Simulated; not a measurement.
The numbers below are computed, except where a source is named.
Minus the highest occupied eigenvalue as an estimate of the ionisation energy, Cf40+ to Cf59+. The LB94 potential has the -1/r tail that LDA and GGA lack but no energy functional. Level of theory: scalar-relativistic Kohn-Sham, LB94 model potential, spin-polarised, spherical densities, finite nucleus; open shells are filled with parallel spins first (spin-orbit coupling, left out, can overturn this in heavy ions); Fermi nuclear charge, rms radius 5.84 fm (estimated from 0.836 A^(1/3) + 0.57 fm) (a radial shooting solver on a logarithmic mesh with Libxc functionals).

| species | configuration | HOMO | -e(HOMO) (eV) | <r> (bohr) | IE, NIST (eV) | kind |
|---|---|---|---|---|---|---|
| Cf40+ | [Kr] 4d10 4f12 | 4f down | 1890.1 | 0.296 | 1790 | theory |
| Cf41+ | [Kr] 4d10 4f11 | 4f down | 1963.5 | 0.294 | 1880 | theory |
| Cf42+ | [Kr] 4d10 4f10 | 4f down | 2038.0 | 0.291 | 1960 | theory |
| Cf43+ | [Kr] 4d10 4f9 | 4f down | 2113.4 | 0.288 | 2050 | theory |
| Cf44+ | [Kr] 4d10 4f8 | 4f down | 2189.8 | 0.286 | 2130 | theory |
| Cf45+ | [Kr] 4d10 4f7 | 4f up | 2281.1 | 0.283 | 2220 | theory |
| Cf46+ | [Kr] 4d10 4f6 | 4f up | 2360.1 | 0.281 | 2320 | theory |
| Cf47+ | [Kr] 4d10 4f5 | 4f up | 2440.1 | 0.278 | 2410 | theory |
| Cf48+ | [Kr] 4d10 4f4 | 4f up | 2521.0 | 0.276 | 2490 | theory |
| Cf49+ | [Kr] 4d10 4f3 | 4f up | 2602.9 | 0.274 | 2580 | theory |
| Cf50+ | [Kr] 4d10 4f2 | 4f up | 2685.7 | 0.271 | 2670 | theory |
| Cf51+ | [Kr] 4d10 4f1 | 4f up | 2769.5 | 0.269 | 2750 | theory |
| Cf52+ | [Kr] 4d10 | 4d | 3216.9 | 0.291 | 3186 | theory |
| Cf53+ | [Kr] 4d9 | 4d down | 3295.3 | 0.289 | 3261 | theory |
| Cf54+ | [Kr] 4d8 | 4d down | 3374.3 | 0.288 | 3340 | theory |
| Cf55+ | [Kr] 4d7 | 4d down | 3453.9 | 0.286 | 3424 | theory |
| Cf56+ | [Kr] 4d6 | 4d down | 3534.2 | 0.285 | 3503 | theory |
| Cf57+ | [Kr] 4d5 | 4d up | 3626.1 | 0.283 | 3581 | theory |
| Cf58+ | [Kr] 4d4 | 4d up | 3707.7 | 0.282 | 3747 | theory |
| Cf59+ | [Kr] 4d3 | 4d up | 3790.0 | 0.280 | 3828 | theory |

Reference values: NIST Atomic Spectra Database (exp. = measured, semi-emp. = semi-empirical, theory = theoretical value adopted there). Open shells are spherical and high-spin; term and fine-structure splittings are not resolved. Spin-orbit splitting is averaged out at the scalar-relativistic level.

Timing: 20 timed runs behind this took 0.23 to 0.29 s of wall time each (median 0.26 s), on one thread (processor not recorded).
